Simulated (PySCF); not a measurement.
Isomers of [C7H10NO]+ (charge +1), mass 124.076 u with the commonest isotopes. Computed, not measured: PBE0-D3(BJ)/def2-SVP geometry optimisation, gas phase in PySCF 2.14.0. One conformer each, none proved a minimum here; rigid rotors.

Question: Order these by out-of-plane moment Σ m c² = (Ia + Ib − Ic)/2, smallest first.
A. `[CH3:1][O:2][c:3]1[cH:4][cH:5][cH:6][c:7]([NH3+:8])[cH:9]1` (charge +1) with C1–O2–C3–C4 0°
B. `[CH2:1]=[CH:2][c:3]1[o:4][cH:5][cH:6][n+:7]1[CH2:8][CH3:9]` (charge +1) with C1–C2–C3–O4 1°, C6–N7–C8–C9 -91°
C. `[CH3:1][n+:2]1[cH:3][o:4][cH:5][c:6]1[CH:7]1[CH2:8][CH2:9]1` (charge +1) with C5–C6–C7–C8 40°
D. `[CH2:1]=[CH:2][CH2:3][c:4]1[cH:5][o:6][cH:7][n+:8]1[CH3:9]` (charge +1) with C1–C2–C3–C4 126°, C2–C3–C4–C5 109°

Answer: A (3.03 u·Å²), B (19.35 u·Å²), C (21.27 u·Å²), D (22.30 u·Å²).

Question: Order these by radius of gyration √(Σ m r²/M), smallest first.
A. `[CH3:1][O:2][c:3]1[cH:4][cH:5][cH:6][c:7]([NH3+:8])[cH:9]1` (charge +1) with C1–O2–C3–C4 0°
B. `[CH2:1]=[CH:2][c:3]1[o:4][cH:5][cH:6][n+:7]1[CH2:8][CH3:9]` (charge +1) with C1–C2–C3–O4 1°, C6–N7–C8–C9 -91°
C. `[CH2:1]=[CH:2][CH2:3][c:4]1[cH:5][o:6][cH:7][n+:8]1[CH3:9]` (charge +1) with C1–C2–C3–C4 126°, C2–C3–C4–C5 109°
D. `[CH3:1][O:2][c:3]1[cH:4][cH:5][cH:6][cH:7][n+:8]1[CH3:9]` (charge +1) with C1–O2–C3–C4 0°

Answer: D (2.025 Å), B (2.071 Å), C (2.131 Å), A (2.197 Å).

Question: Order these by rotational constant B, largest first.
A. `[CH3:1][O:2][c:3]1[cH:4][cH:5][cH:6][c:7]([NH3+:8])[cH:9]1` (charge +1) with C1–O2–C3–C4 0°
B. `[CH3:1][n+:2]1[cH:3][o:4][cH:5][c:6]1[CH:7]1[CH2:8][CH2:9]1` (charge +1) with C5–C6–C7–C8 40°
C. `[CH2:1]=[CH:2][c:3]1[o:4][cH:5][cH:6][n+:7]1[CH2:8][CH3:9]` (charge +1) with C1–C2–C3–O4 1°, C6–N7–C8–C9 -91°
D. `[CH2:1]=[CH:2][CH2:3][c:4]1[cH:5][o:6][cH:7][n+:8]1[CH3:9]` (charge +1) with C1–C2–C3–C4 126°, C2–C3–C4–C5 109°
E. `[CH3:1][O:2][c:3]1[cH:4][cH:5][n+:6]([CH3:7])[cH:8][cH:9]1` (charge +1) with C1–O2–C3–C4 179°

Answer: C (1576 MHz), B (1305 MHz), D (1178 MHz), A (1104 MHz), E (999.0 MHz).

```csv
SMILES,point group,Ia (u·Å²),Ib (u·Å²),Ic (u·Å²),κ,μa (D),μb (D),μc (D)
C=Cc1occ[n+]1CC,C1,230.66,320.71,512.67,-0.02,0.89,0.17,0.43
COc1cccc([NH3+])c1,near Cs,144.05,457.96,595.96,-0.81,8.05,2.62,0.04
COc1cccc[n+]1C,–,192.45,319.69,505.62,-0.29,0.31,0.03,0.01
C=CCc1coc[n+]1C,C1,156.78,429.08,541.27,-0.79,1.90,2.06,0.39
COc1cc[n+](C)cc1,–,102.91,505.89,602.22,-0.92,2.59,1.45,0.01
C[n+]1cocc1C1CC1,near Cs,169.34,387.37,514.18,-0.68,2.56,2.04,0.00
```

Time and hardware: 6 timed runs behind this (PBE0-D3(BJ)/def2-SVP geometry optimisation; inputs of 19 atoms) needed 1.7 to 3.7 min of wall time each (median 1.8 min), on one thread of various Arm Neoverse and Intel Xeon processors (where recorded). Some hosts were shared, so the times are rough.
